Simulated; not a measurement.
The numbers below are computed, except where a source is named.
Dispersion coefficients C6 (hartree bohr^6) between ground-configuration atoms and ions, from the Casimir-Polder integral (3/pi) of alpha_A(iw) alpha_B(iw). Level of theory: non-relativistic Kohn-Sham, LDA (Slater exchange, Perdew-Wang correlation), spin-unpolarised, spherical densities, point nucleus (a radial shooting solver on a logarithmic mesh with Libxc functionals). Response by self-consistent Sternheimer equations with the Hartree and adiabatic LDA kernel. For heavy and open-shell atoms this level of theory can miss by tens of per cent.

\begin{tabular}{lrrrrrr}
C6 & Lu & Ra+ & Ga & Tm2+ & Yb & Pd+ \\ \hline
Lu & 1986 &  &  &  &  &  \\
Ra+ & 1878 & 1799 &  &  &  &  \\
Ga & 1007 & 946.3 & 520.7 &  &  &  \\
Tm2+ & 188.1 & 178.7 & 105.7 & 37.54 &  &  \\
Yb & 2219 & 2112 & 1114 & 198.0 & 2497 &  \\
Pd+ & 294.1 & 276.7 & 162.7 & 50.64 & 312.4 & 70.62 \\
\end{tabular}

Static polarisabilities (bohr^3): Lu ([Xe] 4f14 5d1 6s2) 138.6, Ra+ ([Rn] 7s1) 149.2, Ga ([Ar] 3d10 4s2 4p1) 62.73, Tm2+ ([Xe] 4f13) 6.738, Yb ([Xe] 4f14 6s2) 167.1, Pd+ ([Kr] 4d9) 11.62. The combination rule 2 Ca Cb / ((alpha_b/alpha_a) Ca + (alpha_a/alpha_b) Cb) gives 2221 for Yb-Lu, against 2219 from the integral.

Timing: 6 timed runs behind this needed 0.88 to 7 s of wall time each (median 1.5 s), on one thread (processor not recorded).
